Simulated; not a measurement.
Values are calculated unless marked as measured or tabulated.
K4+, 15 electrons, occupied as [He] 2s2 2p5.75 3s2 3p3 4f0.25 (fractional occupations, a model configuration). Level of theory: non-relativistic Kohn-Sham, PBE, spin-polarised, spherical densities, point nucleus; open shells are filled with parallel spins first (a radial shooting solver on a logarithmic mesh with Libxc functionals).

Local quantities along the radius. ELF = 1/(1 + alpha^2) is the electron localisation function; alpha = (tau - tau_W)/tau_unif compares the Pauli kinetic energy density with that of the uniform gas (summed over spins).

```
   r/bohr * ELF (the largest magnitude, 1, reaches the edge; | marks zero)
 0.005138 |                                                      *
  0.00669 |                                                      *
 0.008781 |                                                      *
  0.01143 |                                                      *
  0.01489 |                                                      *
  0.01939 |                                                      *
  0.02545 |                                                      *
  0.03314 |                                                      *
  0.04315 |                                                      *
  0.05618 |                                                    *
  0.07316 |                                              *
  0.09603 |                           *
    0.125 |             *
   0.1628 |                *
    0.212 |                                 *
   0.2783 |                                             *
   0.3624 |                                              *
   0.4718 |                                 *
   0.6144 |       *
   0.8064 |                *
     1.05 |                                             *
    1.367 |                                                *
     1.78 |                                  *
    2.337 | *
    3.043 *
    3.963 *
     5.16 *
    6.773 *
    8.819 *
```

On this mesh the ELF has minima near r = 0.14, 0.70 bohr, which separate the shells, and maxima near 0.32 (0.85), 1.2 (0.89).

Timing: the run behind this needed 0.1 s (wall time) on one thread of Arm Neoverse V2. The host was shared with other jobs, which can slow a run.
